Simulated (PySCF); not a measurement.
## Electronic structure of Np⁷⁵⁺ (neptunium, charge +75) at the UHF level

Configuration: [Ar], closed-shell 1S. Calculation: PySCF 2.14, in an even-tempered Gaussian basis (16 s from 26 bohr⁻², ratio 2.5; 13 p from 34 bohr⁻², ratio 2.5; 4 d from 130 bohr⁻², ratio 2.7; 4 f from 200 bohr⁻², ratio 2.7); the spin-free X2C one-electron Hamiltonian (Gaussian nucleus).

| Item | Value |
| --- | --- |
| Total energy | -21850.293392 hartree |
| One-electron energy | -23638.9473 hartree |
| Hartree (Coulomb) energy | 2038.8994 hartree |
| Exchange energy | -250.2455 hartree |
| ⟨S²⟩ | 0.0000 |
| ⟨L²⟩ | 0.000 |
| Sum of ⟨r⟩ | 1.547 bohr |
| Sum of ⟨r²⟩ | 0.2047 bohr² |

| shell | electrons | mean orbital energy (eV) | rms radius, mean of both spins (bohr) |
| --- | --- | --- | --- |
| 1s | 2 | -125973.1 | 0.0150 |
| 2s | 2 | -28965.7 | 0.0603 |
| 2p | 6 | -25250.5 | 0.0568 |
| 3s | 2 | -11382.8 | 0.147 |
| 3p | 6 | -10293.2 | 0.150 |

Spin-orbit coupling, which splits the p, d and f shells strongly at this Z, is absent.

Densities and radii are taken from the X2C orbitals without a picture-change correction, which distorts them close to the nucleus.

Spin-orbit constants ζ (cm⁻¹) from the X2C one-electron operator on these orbitals: bare nucleus, nucleus screened by l(l+1)(2l+1)/3 electrons, and screened by the Breit-Pauli mean field of the electrons.

```tsv
shell	bare	screened nucleus	mean field
2p	19480000	19060000	18950000
3p	5185000	5074000	5052000
```
